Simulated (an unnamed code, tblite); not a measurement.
Removing and adding an electron: Ge(OAc)2 (C₄H₆GeO₄). The state is a singlet with charge 0. Geometry: PBE-D4/def2-SVP. The unnamed code, gas phase; energy differences of separate SCF runs; the oxidised species was run as a doublet alone; the reduced species was run as a doublet alone.

```
atom    x (Å)    y (Å)    z (Å)
 Ge1   1.5774   0.9849  -0.6324
  O2   2.0531  -0.8121   0.6332
  C3   1.2705  -0.2938   1.4770
  C4   1.0055  -0.9119   2.8205
  O5   0.6654   0.8142   1.1663
  H6   1.6783  -1.7707   2.9905
  H7  -0.0497  -1.2524   2.8587
  H8   1.1296  -0.1516   3.6167
  O9  -0.3876   1.8533  -1.3021
 C10  -0.6323   0.6931  -1.7338
 C11  -1.9018   0.3515  -2.4610
 O12   0.2463  -0.2443  -1.5328
 H13  -2.4830   1.2658  -2.6745
 H14  -2.5051  -0.3330  -1.8297
 H15  -1.6666  -0.1931  -3.3966
```

The xTB rows come from tblite.

```tsv
level	−HOMO (eV)	vertical IE (eV)	−LUMO (eV)	vertical EA (eV)	HOMO–LUMO gap (eV)	IE − EA (eV)	remarks
GFN1-xTB	11.53	14.50	6.89	4.05	4.64	10.45	–
GFN2-xTB	11.56	14.30	6.89	3.96	4.67	10.34	–
PBE-D4/def2-SVP	6.07	–	1.50	-0.91	4.57	–	HOMO above zero (-1 doublet)
PBE-D4/def2-TZVP	6.18	8.94	1.62	–	4.56	–	–
PBE0-D4/def2-SVP	7.33	–	0.62	-1.05	6.71	–	HOMO above zero (-1 doublet)
PBE0-D4/def2-TZVP	7.37	9.26	0.69	–	6.68	–	–
BHLYP-D4/def2-TZVP	8.50	9.52	-0.25	–	8.75	–	–
```

   A HOMO above zero means that the electron is unbound at that level or that self-interaction error raises the level; the energy of removing that electron tells which. Raw xTB energy differences between charge states are shifted by several eV; the methods need an empirical correction for them. Sets without diffuse functions give affinities that are too small. A negative affinity means that the extra electron isn't bound; its size then hangs on the basis.

Cost (inputs of 15 atoms), wall time on Arm Neoverse V1: PBE0-D4/def2-SVP single point in the unnamed code (2 runs), 6 to 13 s each on 4 threads; PBE-D4/def2-TZVP single point in the unnamed code (2 runs), 9.5 to 14 s each on 4 threads; PBE0-D4/def2-TZVP single point in the unnamed code (2 runs), 18 to 47 s each on 4 threads. Each time covers all that its run computed. The hosts were shared, so the times are rough. The unnamed code was a development build.
